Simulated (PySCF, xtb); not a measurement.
BH2Cl, SMILES BCl.

Harmonic wavenumbers (cm⁻¹) from GFN2-xTB run with xtb at its own minimum, in rising order: 801, 828, 872, 1182, 2608, 2649.

Question: What does PySCF with B3LYP-D3(BJ)/def2-TZVP give at its own minimum? (An estimate is asked for; the answer gives what the named calculation found.)

Answer: 820, 871, 1004, 1227, 2619, 2731. Paired by order, the mean absolute difference is 56 cm⁻¹ and the zero-point energies are 12.8 and 13.3 kcal/mol.
